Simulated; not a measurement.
The numbers below are computed, except where a source is named.
All-electron atom: Ag+ in [Kr] 4d10.

Level of theory: scalar-relativistic Kohn-Sham, MS2 meta-GGA, spin-polarised, spherical densities, finite nucleus; meta-GGA in the generalised Kohn-Sham scheme; Fermi nuclear charge, rms radius 4.5454 fm (a radial shooting solver on a logarithmic mesh with Libxc functionals).

Energy parts (Ry):
| part | energy |
|---|---|
| total | -10631.14967 |
| kinetic | 11044.65046 |
| electron-nucleus | -25670.64830 |
| Hartree | 4292.35819 |
| exchange-correlation | -297.51002 |

Orbitals (lengths in bohr, moments of r in powers of bohr; r(max) is where P^2 peaks; r(90%) holds 90 % of the orbital's charge):
| orbital | occ. | eigenvalue (Ry) | <r^2> | r(90%) | r(max) |
|---|---|---|---|---|---|
| 1s | 2 | -1864.436 | 0.001307 | 0.0558 | 0.02015 |
| 2s | 2 | -275.5007 | 0.02141 | 0.208 | 0.1138 |
| 2p | 6 | -246.8221 | 0.01691 | 0.192 | 0.09121 |
| 3s | 2 | -51.33481 | 0.1544 | 0.541 | 0.3319 |
| 3p | 6 | -41.83841 | 0.1564 | 0.552 | 0.3256 |
| 3d | 10 | -26.99844 | 0.1425 | 0.547 | 0.2744 |
| 4s | 2 | -7.73305 | 0.9473 | 1.33 | 0.8250 |
| 4p | 6 | -4.99665 | 1.150 | 1.48 | 0.8797 |
| 4d | 10 | -1.14625 | 2.345 | 2.23 | 1.034 |

The highest occupied level is 4d at -15.595 eV. The electron density at the nucleus is 1.493e+05 e/bohr^3 (large components only). For comparison, the ionisation energy in NIST's Atomic Spectra Database is 21.484 eV (measured). In exact Kohn-Sham theory the highest level is minus the ionisation energy, but local and semilocal functionals leave it too shallow, through self-interaction and a potential that decays too fast; potentials with the right tail come closer.

Run on one thread of a shared host, so times are rough (Arm Neoverse V2): 0.15 s of CPU time, 0.15 s wall, 12 iterations on 2259 mesh points.
